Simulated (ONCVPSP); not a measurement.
**Before and after: ONCV potential for Np (Z = 93)**

neptunium, optimised norm-conserving Vanderbilt (ONCV), made with ONCVPSP 4.0.1 (LDA (Perdew-Wang 92), scalar-relativistic). Core [Xe] 4f14 5d10, reference 5f3.5 6s2 6p6 6d1.5 7s2. Waves: 6s+7s: rc 2.60 bohr, ncon 4, nbas 8, qcut 6.1 1/bohr, 3 projectors, debl 3.9 Ha; 6p: rc 2.25 bohr, ncon 4, nbas 8, qcut 5.6 1/bohr, 2 projectors, debl 3.3 Ha; 6d: rc 3.35 bohr, ncon 4, nbas 9, qcut 3.8 1/bohr, 2 projectors, debl 2.2 Ha; 5f: rc 1.50 bohr, ncon 3, nbas 7, qcut 11.2 1/bohr, 2 projectors, debl 2.6 Ha. Local part: polynomial inside 1.15 bohr (lpopt 5, dvloc0 0 Ha). Core correction: Teter function, fcfact 4.75, rcfact 1.3.

All-electron outer shells of the reference configuration (LDA (PZ), scalar-relativistic, ld1.x):

```json
{"shell": "5d", "level (eV)": "-106.85", "outermost node (bohr)": "0.42", "outermost maximum (bohr)": "0.78"}
{"shell": "6s", "level (eV)": "-51.63", "outermost node (bohr)": "0.76", "outermost maximum (bohr)": "1.31"}
{"shell": "6p", "level (eV)": "-25.21", "outermost node (bohr)": "0.87", "outermost maximum (bohr)": "1.58"}
{"shell": "5f", "level (eV)": "-5.99", "outermost node (bohr)": "0.43", "outermost maximum (bohr)": "1.02"}
{"shell": "7s", "level (eV)": "-4.68", "outermost node (bohr)": "1.70", "outermost maximum (bohr)": "3.34"}
{"shell": "6d", "level (eV)": "-2.82", "outermost node (bohr)": "1.04", "outermost maximum (bohr)": "2.32"}
```

Change: all radii but the core radius scaled by about 0.88 (s 2.30, p 1.98, d 2.96, f 1.32 bohr); local potential polynomial inside 1.02 bohr (lpopt 5, dvloc0 0 Ha).

Cutoffs: the cutoffs (Ha) at which the residual kinetic energy of the hardest occupied pseudo-wave falls to 1 and 0.1 mHa per electron; they do not see the model core or the augmentation charge, which bear on the density cutoff. Errors are all-electron minus pseudo energies relative to the spin-unpolarised reference configuration.

**Question.** What does the change do?

**Answer.** The potential gets harder (47 Ha and 53 Ha → 51 Ha and 57 Ha); both files keep a bound ghost (p, s); the lowest positive-energy flag moves from d at 75.3 eV to d at 19.8 eV; of the 4 tests that both files solve, the error grows in 3 and shrinks in 0 by more than 15 % and 0.3 meV (median size 30.7 → 38.6 meV). A smaller radius makes the pseudo-wave follow the all-electron one further in, where it bends more sharply, so more plane waves are needed. That the errors move this way runs against the usual rule that smaller radii transfer better.

```csv
quantity,base,changed
"cutoff, loose",47 Ha,51 Ha
"cutoff, tight",53 Ha,57 Ha
loose cutoff by channel,"s 10 Ha, p 11 Ha, d 4.9 Ha, f 47 Ha","s 12 Ha, p 13 Ha, d 5.0 Ha, f 51 Ha"
bound ghosts,"s, p","s, p"
GHOST(+) flags under 300 eV,d at 75.3 eV,"d at 19.8 eV, s at 284.9 eV"
"error for 5f4 6s2 6p6 6d1 7s2, meV [ΔE -1.32 eV]",-36,-41
"error for 5f4 6s2 6p6 6d1 7s1, meV [ΔE 5.73 eV]",-32,-39
"error for 5f4 6s2 6p6 6d1 7s0, meV [ΔE 18.28 eV]",-29,-38
"error for 5f3 6s2 6p6 6d2 7s1, meV [ΔE 9.44 eV]",-3.0,-8.5
"rms error of d²Exc/dni dnj with the model core, mHa",1.97,1.86
```

 A true bound ghost makes a file unfit for plane-wave use even where its test errors are small: the radial tests pick states by their node count and pass the ghost by.

Of two timed runs behind this, the shorter took 7.4 s of wall time and the longer 7.5 s, on one thread (processor not recorded).
